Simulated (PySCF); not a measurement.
Two species compared at the same levels of theory.

First species: Ga(PH3)Cl3.
SMILES: `[PH3]->[Ga]([Cl])([Cl])[Cl]`

Second species: C7H9OP.
SMILES: `COc1cpccc1C`

Levels: CAM-B3LYP/def2-SVPD for dipole moment, HOMO energy, LUMO energy, HOMO–LUMO gap, static isotropic polarisability and electronic spatial extent ⟨r²⟩ about the centre of nuclear charge; TDDFT CAM-B3LYP/def2-SVPD for lowest singlet excitation; TDA CAM-B3LYP/def2-SVPD for lowest triplet excitation (Tamm–Dancoff). Geometries: PBE0-D3(BJ)/def2-SVP. All species are isolated and taken at one optimised geometry, non-relativistic unless stated; the electronic structure was computed with PySCF and density fitting.

Dipoles, sizes and rotational constants follow the conformer. The torsions of the flexible species, by atom-mapped SMILES:
- `[CH3:1][O:2][c:3]1[cH:4][p:5][cH:6][cH:7][c:8]1[CH3:9]`: C1–O2–C3–C4 0°

Values for the first species:

| Property | Result |
| --- | --- |
| Dipole moment | 5.95 D |
| HOMO energy | -10.12 eV |
| LUMO energy | -0.33 eV |
| HOMO–LUMO gap | 9.79 eV |
| Lowest singlet excitation | 6.60 eV |
| Lowest triplet excitation (Tamm–Dancoff) | 6.24 eV |
| Static isotropic polarisability | 96.8 au |
| Electronic spatial extent ⟨r²⟩ about the centre of nuclear charge | 1427 bohr² |

Q: Estimate the same properties for the second species, and the change in each.

A: 
| property | first | second | second less first |
| --- | --- | --- | --- |
| dipole moment | 5.95 D | 1.94 D | -4.01 D |
| HOMO energy | -10.12 eV | -7.60 eV | +2.52 eV |
| LUMO energy | -0.33 eV | -0.21 eV | +0.12 eV |
| HOMO–LUMO gap | 9.79 eV | 7.39 eV | -2.40 eV |
| lowest singlet excitation | 6.60 eV | 4.60 eV | -2.00 eV |
| lowest triplet excitation (Tamm–Dancoff) | 6.24 eV | 3.05 eV | -3.19 eV |
| static isotropic polarisability | 96.8 au | 113.1 au | +16.3 au |
| electronic spatial extent ⟨r²⟩ about the centre of nuclear charge | 1427 bohr² | 1450 bohr² | +23 bohr² |

On the first: The polarisability is 14.34 Å³ as a volume (1 au = 0.148185 Å³), or 0.97 au for each of the 100 electrons. The dipole matches unit charges of opposite sign 1.24 Å apart (1 e·Å = 4.8032 D). The calculation is non-relativistic and has no spin–orbit coupling, an omission that weighs most on gallium.

On the second: S1 lies 2.79 eV below the HOMO–LUMO gap; its leading configuration is HOMO→LUMO, weight 0.51. No computed singlet falls in the visible range (750 to 380 nm, 1.65 to 3.26 eV); S1 lies 1.34 eV above its blue end.

Of two timed runs behind this (TDDFT CAM-B3LYP/def2-SVPD; inputs of 8 to 18 atoms), the shorter needed 40 s of wall time and the longer 3.1 min, on one thread of AMD EPYC 9R45 or Arm Neoverse V1. The hosts were shared with other jobs.
